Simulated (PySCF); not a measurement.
**Does the structure fit the spectrum?**

A compound C₅H₆N₂O gives the data below (simulated from a calculation) and was assigned the structure `C=CCc1ncno1`.

$^{13}$C{$^{1}$H} NMR (computed): δ 160.2 (C), 152.5 (CH2), 122.7 (C), 122.4 (C), 27.2 (CH3).

$^{1}$H NMR (600 MHz, computed): δ 7.61 (br s, 1H), 6.83 (br s, 1H), 5.90 (br, 1H), 3.31 (d, 3H).

PySCF calculation with structure optimised with GFN2-xTB and shieldings: GIAO PBE0/pcSseg-1; one computed conformer, in vacuum, relativity neglected, rapidly exchanging positions averaged.

Scale: $^{1}$H, $^{13}$C against TMS (reference shieldings calculated alike).

Question: Compare with the shifts computed for the proposed structure, pairing carbons in order of shift.

Answer: Atom-mapped SMILES (the numbers label the heavy atoms): `[CH2:1]=[CH:2][CH2:3][c:4]1[n:5][cH:6][n:7][o:8]1` (H(Xn): hydrogen on atom n).

```
atom  computed for proposal  given list  difference
  C4                  185.0       160.2       +24.8
  C6                  163.2       152.5       +10.7
  C2                  141.5       122.7       +18.8
  C1                  126.4       122.4        +4.0
  C3                   37.5        27.2       +10.3
```

The rms difference is 15.5 ppm and the largest +24.8 ppm at C4 (substituted aromatic carbon next to the ring oxygen). The carbon types in order of shift don't match either: C, CH, CH, CH2, CH2 for the proposal against C, CH2, C, C, CH3 in the data. The proposal doesn't fit.

Question: Which isomer fits?

Answer: `C(=C)(C#N)C(=O)NC`.

- Carbon types of the structure: 3 × C, 1 × CH2, 1 × CH3, leaving 1 H on heteroatoms.
- δC 160.2: amide carbonyl carbon; lone-pair donation from the attached heteroatom keeps it upfield of a ketone carbonyl.
- δC 152.5: β carbon of a C=C–C=O unit; conjugation with the carbonyl draws π density from the β position.
- δC 122.7: α carbon of a C=C–C=O unit; the olefinic region.
- δC 122.4: nitrile carbon; C≡N carbons fall here, among the sp2 signals but without a proton.

Other isomers checked: Cn1ccc(C=O)n1 (rms 16.6 ppm).

The data come from this structure; uniqueness wasn't tested.

Exchangeable OH/NH protons stand at their gas-phase positions; hydrogen bonding in a real sample shifts them, mostly to higher δ. Amide-type NH protons are broadened by 14N but still split neighbouring CH signals. Shifts are as computed. Against solution values, carbons near 30 ppm lie about +3 ppm off and those near 130 ppm about +5 ppm. Of 1211 compounds with measured shifts, 218 miss one by over three times the rms of a fit or turn the order of signals round; such compounds aren't used in these exercises. The C=O carbon of an acid or of an amide with N–H lies up to 10 ppm further downfield in solution, through hydrogen bonding that the calculation lacks. Multiplicities follow the n + 1 count of equivalent neighbours, as no J values were calculated; m marks all less simple cases, F and P coupling included.

Run times: 3 timed runs behind this (PBE0/pcSseg-1 NMR shielding; inputs of 14 atoms) needed 16 to 23 s of wall time each, on one thread of Arm Neoverse V2 (where recorded). Some hosts were shared, so the times are rough.
